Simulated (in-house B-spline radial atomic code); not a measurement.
Orbital energies and mean radii along the 11-electron series, configuration [Ne] 3s1. The effective charge is n√(-2ε), a non-relativistic measure. Computed with an all-electron radial atomic-structure program (B-spline basis): Dirac-Hartree-Fock, average of the configuration, finite nuclei.

```tsv
ion	Z	energy of 2p3/2 (Eh)	mean radius of 2p3/2 (bohr)	energy of 2p1/2 (Eh)	mean radius of 2p1/2 (bohr)	effective charge of 2p3/2
Md90+	101	-1132.9	0.049367	-1366.09	0.038299	95.201
No91+	102	-1157.79	0.04881	-1403.34	0.037589	96.241
Lr92+	103	?	?	?	?	?
Rf93+	104	?	?	?	?	?
Db94+	105	-1234.21	0.047201	-1520.67	0.035506	99.367
Sg95+	106	-1260.28	0.046685	-1561.78	0.034827	100.41
Bh96+	107	-1286.63	0.046178	-1603.95	0.034155	101.45
Hs97+	108	-1313.29	0.04568	-1647.23	0.033489	102.5
Mt98+	109	-1340.24	0.045192	-1691.66	0.03283	103.55
```

Problem. Fill in the row of Lr92+.

Solution. energy of 2p3/2 (Eh): -1182.97; mean radius of 2p3/2 (bohr): 0.048263; energy of 2p1/2 (Eh): -1441.49; mean radius of 2p1/2 (bohr): 0.036887; effective charge of 2p3/2: 97.282.

Problem. Fill in the row of Rf93+.

Solution. energy of 2p3/2 (Eh): -1208.45; mean radius of 2p3/2 (bohr): 0.047727; energy of 2p1/2 (Eh): -1480.59; mean radius of 2p1/2 (bohr): 0.036193; effective charge of 2p3/2: 98.324.

Problem. How does the screening of 2p3/2 change?

Solution. Z less the effective charge goes from 5.80 at Z = 101 to 5.45 at Z = 109.

Cost: 9 timed runs behind this took 0.26 to 0.67 s of wall time each (median 0.4 s), on one thread (processor not recorded).
